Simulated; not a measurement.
Kr I, 36 electrons, occupied as [Ar] 3d9 4s2 4p6 5p1 (not the ground configuration). Calculated with a radial shooting solver on a logarithmic mesh with Libxc functionals: Dirac Kohn-Sham, PBE, spin-unpolarised, spherical densities, point nucleus; open shells fill j = l - 1/2 first.

Unscreened Slater integrals over Kohn-Sham orbitals (cm^-1). Large and small components are both included. Empty in this configuration: 5p3/2.

F0(5p1/2,5p1/2): 27527
F0(5p1/2,4p3/2): 35588
G2(5p1/2,4p3/2): 1157.2
F0(5p1/2,4p1/2): 35623
G0(5p1/2,4p1/2): 950.25
F0(5p1/2,4s1/2): 35853
G1(5p1/2,4s1/2): 1388.2
F0(5p1/2,5p3/2): 27342
G2(5p1/2,5p3/2): 14651
F0(4p3/2,4p3/2): 112740
F2(4p3/2,4p3/2): 58762
F0(4p3/2,4p1/2): 113880
G2(4p3/2,4p1/2): 59306
F0(4p3/2,4s1/2): 121590
G1(4p3/2,4s1/2): 80591
F0(4p3/2,5p3/2): 35097
F2(4p3/2,5p3/2): 4978.5
G0(4p3/2,5p3/2): 947.95
G2(4p3/2,5p3/2): 1148.6
F0(4p1/2,4p1/2): 115060
F0(4p1/2,4s1/2): 123060
G1(4p1/2,4s1/2): 82396
F0(4p1/2,5p3/2): 35131
G2(4p1/2,5p3/2): 1148.0
F0(4s1/2,4s1/2): 133120
F0(4s1/2,5p3/2): 35357
G1(4s1/2,5p3/2): 1427.0
F0(5p3/2,5p3/2): 27162
F2(5p3/2,5p3/2): 14582

Run time: the run behind this needed 0.18 s of wall time on one thread of Intel Xeon Platinum 8259CL. The host was shared with other jobs.
